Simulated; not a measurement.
Reactions of FH7N2O2Si2, SMILES `N[SiH](O)O[SiH](N)F`.

Program: an electronic-structure code. Geometries: PBE0-D4/def2-TZVP. ΔE: electronic, gas phase. CBS: MP2 limit from def2 TZ/QZ plus the TZ coupled-cluster correction, frozen cores. This one scheme is used for every species. Elements past krypton have def2 core potentials. For Br, Se, Sn outer-core shells are correlated without core-valence functions, which leaves a few kJ/mol of doubt a bond. Scalar relativity is left out up to krypton. Each species was taken in one conformer, which may not be the lowest. Close contacts that the SMILES don't draw, and that count in the energies: Br···B 2.47 Å in `CBCBr`.

Task: Order these by ΔE at CCSD(T)/CBS, lowest first. (Estimate.)
A. `N[Si@H](F)O[Si@@H](N)O` + `CBCBr` → `N[SiH](O)CBr` + `CBO[SiH](N)F`
B. `N[Si@H](F)O[Si@@H](N)O` + `CNC` → `CN(C)[SiH](N)F` + `N[SiH](O)O`
C. `N[Si@H](F)O[Si@@H](N)O` + `N[SiH2]N` → `N[SiH2]N[SiH](N)O` + `N[SiH](O)F`
D. `N[Si@H](F)O[Si@@H](N)O` + H₂Se → `N[SiH](F)[SeH]` + `N[SiH](O)O`
E. `N[Si@H](F)O[Si@@H](N)O` + `[OH][SnH3]` → `N[SiH](F)[O][SnH3]` + `N[SiH](O)O`

Result: E (-0.05 eV), A (+0.19 eV), C (+0.49 eV), B (+0.66 eV), D (+0.78 eV).

Largest T1 diagnostic: 0.014, for `[OH][SnH3]`.

Wall-clock times of runs on species here (3 to 15 atoms): PBE0-D4/def2-TZVP relaxation (14 runs), 3.7 to 55 s each on 2 to 4 threads, plus one NVIDIA H100 GPU for 6 of the runs; PBE0-D4/def2-TZVP vibrational analysis (7 runs), 4.5 s to 1.7 min each on 2 to 4 threads. They ran on AMD EPYC 7R13 or Arm Neoverse V1 (where recorded). Some hosts and some GPUs were shared, and the program was a development build.
